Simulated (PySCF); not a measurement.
## Broadened absorption spectrum of benzylamine

Benzylamine, C7H9N.
SMILES: `c1ccc(cc1)CN`

Level of theory: TDDFT wB97X-D/def2-SVPD, vertical, gas phase, core orbitals frozen in the response (PySCF). One conformer (not necessarily the lowest) at the GFN2-xTB geometry, without solvent, vibrations or thermal averaging. Torsions of this conformer, `[NH2:1][CH2:2][c:3]1[cH:4][cH:5][cH:6][cH:7][cH:8]1`: N1–C2–C3–C4 -88°, H–N1–C2–C3 59°, H–N1–C2–C3 -59°.

Computed states:

```csv
state,E (eV),f
S1,5.46,0.0022
S2,6.02,0.092
S3,6.46,0.078
S4,6.55,0.044
S5,6.78,0.0004
S6,7.18,0.662
S7,7.19,0.439
S8,7.48,0.0087
```

Broadening: Gaussians 0.3 eV wide at half height, area fixed by f = 4.319×10⁻⁹ ∫ε dν̃. The width is an assumption, not a result. The curve ends short of the highest state used, and states not computed would add to its high-energy end.

Problem. Give the broadened spectrum and its maxima.

Solution. 
```
E (eV)  ε (L mol⁻¹ cm⁻¹)
  5.01                 0
  5.06                 2
  5.11                 5
  5.17                15
  5.22                35
  5.27                67
  5.33               119
  5.38               163
  5.43               191
  5.49               190
  5.54               165
  5.59               143
  5.65               193
  5.70               407
  5.76              1096
  5.81              2219
  5.86              3878
  5.92              6194
  5.97              7727
  6.02              8274
  6.08              7380
  6.13              5805
  6.18              4275
  6.24              3478
  6.29              4081
  6.34              5715
  6.40              8243
  6.45              9882
  6.50             10363
  6.56              9154
  6.61              7103
  6.66              4828
  6.72              2659
  6.77              1806
  6.82              2317
  6.88              6141
```

Maxima: 227 nm (5.46 eV), ε about 200, made up of S1 (100%); 206 nm (6.02 eV), ε about 8300, made up of S2 (100%); 191 nm (6.49 eV), ε about 10000, made up of S3 (66%) and S4 (34%) (ε in L mol⁻¹ cm⁻¹; maxima over ε = 5, shares over 10%). At its high-energy end, 6.88 eV, the curve is still rising (ε about 6100, from S6 and S7).

Problem. What would ε be at 6.49 eV, the highest of these maxima, with half the width (0.15 eV)?

Solution. About 18100 L mol⁻¹ cm⁻¹ against 10400, a factor of about 1.7; a lone state at its own centre would give exactly 2.

Problem. On this curve, what absorbance would a 10⁻⁵ mol/L sample give at 193 nm over a 1 cm path?

Solution. 193 nm is 6.424 eV, where ε is about 9100 L mol⁻¹ cm⁻¹, so A = ε c l ≈ 0.091 (Beer–Lambert, with the gas-phase spectrum and the assumed width).

Problem. Coming from long wavelengths, where does ε first pass 100 L mol⁻¹ cm⁻¹?

Solution. At about 233 nm (5.31 eV), 0.15 eV below S1.

Timing: the TDDFT wB97X-D/def2-SVPD run behind this (17 atoms in its input) took 62 s (wall time) on one thread (processor not recorded).
